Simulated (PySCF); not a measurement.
Compound: Si(NCO)Me3, C4H9NOSi.
Structure used (PBE0-D3(BJ)/def2-SVP), in Å, numbered top down from 1:
```xyz
16
C4H9NOSi angstrom
Si    -0.0040   -0.0028   -0.0557
N      0.0234   -0.0042    1.6854
C      0.0456   -0.0036    2.8801
O      0.0676   -0.0032    4.0512
C      1.7715    0.0368   -0.6448
H      1.8190    0.0467   -1.7454
H      2.3230   -0.8465   -0.2876
H      2.2890    0.9345   -0.2728
C     -0.9371    1.5237   -0.6042
H     -0.9846    1.5772   -1.7035
H     -0.4441    2.4379   -0.2394
H     -1.9681    1.5157   -0.2182
C     -0.8718   -1.5662   -0.6071
H     -1.9017   -1.6005   -0.2194
H     -0.3417   -2.4605   -0.2454
H     -0.9206   -1.6187   -1.7066
```

Lines to be assigned: C 1s: 290.20 (area 3), 294.41 (area 1) eV; N 1s: 405.00 eV; O 1s: 538.87 eV; Si 1s: 1846.90 eV; Si 2p3/2: 106.93 eV.

Computed, not measured: PySCF, delta-SCF UKS SCAN, pcX-2 on the ionised atom, pcseg-1 elsewhere, spin-free X2C. Isolated species at its PBE0-D3(BJ)/def2-SVP geometry, gas phase.

Task: Order the carbon atoms by C 1s binding energy.

Result: 290.20 eV: C5/C9/C13 (carbon bonded to Si and 3 H); 294.41 eV: C3 (carbon bonded to N and O). Lowest listed C 1s: C5/C9/C13, bonded to 3 H and Si. Highest, 4.21 eV above it: C3, bonded to O and N.

Bonded neighbours of each site: Si1: N and 3 C; N2: C and Si; C3: O and N; O4: C; C5/C9/C13: 3 H and Si.

Task: Which photon energy gives electrons from Si 2p3/2 of Si1 a kinetic energy of 150 eV, and what is their de Broglie wavelength?

Result: hν = 106.93 + 150 = 256.93 eV, recoil neglected; λ = 12.264 Å/√(E/eV) = 1.00 Å.

The first atom of each set that the bonding makes equivalent was ionised and stands for the set. The 2p values add to the ΔSCF energy of one spin-free hole a correction within the shell (spin–orbit coupling, ligand field). 2p1/2 minus 2p3/2 (ligand field included): Si 0.63 eV.

Time: 2.6 min; peak memory 0.72 GiB. Hardware: an Intel Xeon at 2.50 GHz with one thread, shared host.
